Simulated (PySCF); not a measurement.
**Telling isomers of C$_{8}$H$_{5}$N$_{3}$ apart by NMR**

One conformer, one averaged value for each set of equivalent atoms, no relativistic terms, no solvent model. PBE0/pcSseg-1 with gauge-including orbitals; structure optimised with GFN2-xTB; PySCF.

Chemical shifts δ = σref − σ; ¹H, ¹³C vs TMS, all at this level. Where no couplings were computed, multiplicities follow the n + 1 count of equivalent neighbours, and m marks all less simple cases (inequivalent or close neighbours, rings, F or P nearby). Shifts are as computed. Against solution values, carbons near 30 ppm lie about +3 ppm off and those near 130 ppm about +5 ppm. Of 1309 compounds with measured shifts, 239 miss one by over three times the rms of a fit or turn the order of signals round; such compounds aren't used in these exercises.

(1) Tabulate the signals of `C#Cc1cccc2cnnn12`, `C=C(C#N)C/C(C#N)=C\C#N` and their relative energies.

(2) What is the quickest way to tell C#Cc1cccc2cnnn12 from C=C(C#N)C/C(C#N)=C\C#N?

## Answers

(1) 
| SMILES | carbon types | δC | δH | E rel. (kcal/mol) |
| --- | --- | --- | --- | --- |
| C#Cc1cccc2cnnn12 | 3×C 5×CH | 141.0, 130.5, 128.2, 127.2, 124.3, 123.4, 100.8, 80.2 | 8.30 (m, 1H), 8.01 (d, 1H), 7.50 (m, 1H), 7.37 (m, 1H), 3.62 (s, 1H) | 6.0 |
| C=C(C#N)C/C(C#N)=C\C#N | 5×C 1×CH 2×CH2 | 145.0, 139.4, 124.2, 123.1, 121.7, 121.5, 119.3, 45.2 | 6.50 (m, 1H), 6.40 (m, 1H), 6.12 (s, 1H), 3.50 (s, 2H) | 0.0 |

Energies are electronic energies at PBE0/pcSseg-1 on these geometries, without zero-point or thermal terms, each for the one conformer computed, which needn't be the lowest.

(2) Both give the same number of carbon signals, but DEPT or the intensities differ. The first has an alkyne carbon (C) at 80.2 ppm, the second a terminal =CH2 carbon at 145.0 ppm. Their most deshielded carbons lie at 141.0 and 145.0 ppm. In the proton spectra the most deshielded non-exchanging signals are 8.30 (m, 1H) and 6.50 (m, 1H).

Of two timed runs behind this (PBE0/pcSseg-1 NMR shielding; inputs of 16 atoms), the shorter needed 31 s of wall time and the longer 67 s, on one thread (processor not recorded).
